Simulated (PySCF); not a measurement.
Input for PySCF:
```python
from pyscf import gto, scf

mol = gto.M(
    atom='''
B    -0.039029    0.711235   -0.029992
Cl    1.460690   -0.062756   -0.034170
Cl   -1.468897   -0.067196   -0.007133
''',
    basis='sto-3g',
    charge=0,
    spin=1,
    verbose=3,
)

mf = scf.UHF(mol)
mf.kernel()
g = mf.nuc_grad_method()
grad = g.kernel()
```

### Question
Give the total energy at the level HF/STO-3G, gradient (PySCF).

### Answer
-933.5166 Eh

### Question
Estimate the HOMO energy that HF/STO-3G, gradient returns for this input.

### Answer
-8.47 eV

### Question
Give the number of basis functions at the level HF/STO-3G, gradient.

### Answer
23

### Question
What <S^2> does HF/STO-3G, gradient give?

### Answer
0.754

These values belong to the state on which the SCF converged, which isn't shown to be the lowest.
